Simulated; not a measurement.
A nudged elastic band was laid between two geometries of C2H6FGa + ClH (12 atoms, charge 0, multiplicity 1).

The calculation used an electronic-structure code, RKS B3LYP-D4/def2-SVP.

```json
{
  "movable images": "5",
  "climbing image": "yes",
  "spring": "5.0 eV/Å²",
  "optimiser": "quadratic models (default)",
  "start path": "through a guess of the saddle point",
  "force threshold": "0.05 eV/Å",
  "iteration limit": "60",
  "end points": "relaxed"
}
```

First end point:

```xyz
12
Properties=species:S:1:pos:R:3
Ga 0.213 0.178 0.024
F 1.670 -0.289 1.054
C 0.524 -0.233 -1.869
C -1.064 1.212 1.094
H 0.952 -1.699 1.352
Cl -0.127 -2.458 1.115
H 0.443 0.674 -2.489
H 1.524 -0.671 -2.001
H -0.229 -0.957 -2.219
H -1.310 0.651 2.009
H -0.604 2.169 1.389
H -1.991 1.422 0.540
```

Last end point:

```xyz
12
Properties=species:S:1:pos:R:3
Ga -0.176 -0.179 -0.006
F 1.729 -0.506 1.186
C 0.504 -0.254 -1.847
C -1.079 1.165 1.104
H 1.333 -1.361 1.376
Cl -0.437 -2.284 0.849
H 0.507 0.736 -2.327
H 1.531 -0.651 -1.841
H -0.122 -0.938 -2.441
H -1.102 0.839 2.154
H -0.571 2.139 1.036
H -2.117 1.294 0.758
```

Question: What changes between the two ends?

Answer: Bonds broken: H5–Cl6. Bonds formed: F2–H5. C2H6FGa + ClH becomes C2H6ClGa + FH.

Question: What energy profile does the band end with?

Answer: The run converged. The highest image is number 1 of 0 to 6, 0.016 eV above the first end and 0.329 eV above the last; the last end lies 0.313 eV below the first. A vibrational analysis at the climbing image gives one clearly imaginary mode, 189i cm⁻¹: a first-order saddle point. The orbitals stay closed-shell, which can raise the energy where a bond breaks towards radicals; this wasn't checked here.

```
image  path coordinate (Å)  energy (eV)  H5–Cl6 (Å)  F2–H5 (Å)
    0                 0.00        0.000        1.34       1.61
    1                 0.34        0.016        1.42       1.36
    2                 0.57       -0.056        1.60       1.13
    3                 0.80       -0.221        1.79       1.01
    4                 1.03       -0.302        1.98       0.97
    5                 1.26       -0.313        2.07       0.96
    6                 1.49       -0.313        2.06       0.96
```

Question: What is the geometry of the highest image?

Answer: 
```xyz
12
Properties=species:S:1:pos:R:3
Ga 0.117 0.084 0.024
F 1.643 -0.359 1.077
C 0.526 -0.255 -1.862
C -1.075 1.191 1.114
H 1.001 -1.545 1.285
Cl -0.137 -2.361 1.044
H 0.521 0.679 -2.447
H 1.517 -0.724 -1.944
H -0.223 -0.938 -2.292
H -1.264 0.690 2.075
H -0.590 2.160 1.315
H -2.036 1.377 0.611
```

Question: What are the harmonic wavenumbers there?

Answer: 189i, 23, 64, 92, 138, 147, 173, 239, 504, 536, 615, 680, 710, 740, 774, 807, 934, 1225, 1226, 1426, 1428, 1432, 1435, 1611, 3035, 3037, 3129, 3132, 3144, 3147 cm⁻¹.

The band took 8 iterations and of the order of 11 core-minutes.

Time of the run: 3.1 min on 4 threads of Arm Neoverse N1 (shared host), peak memory 0.35 GiB.
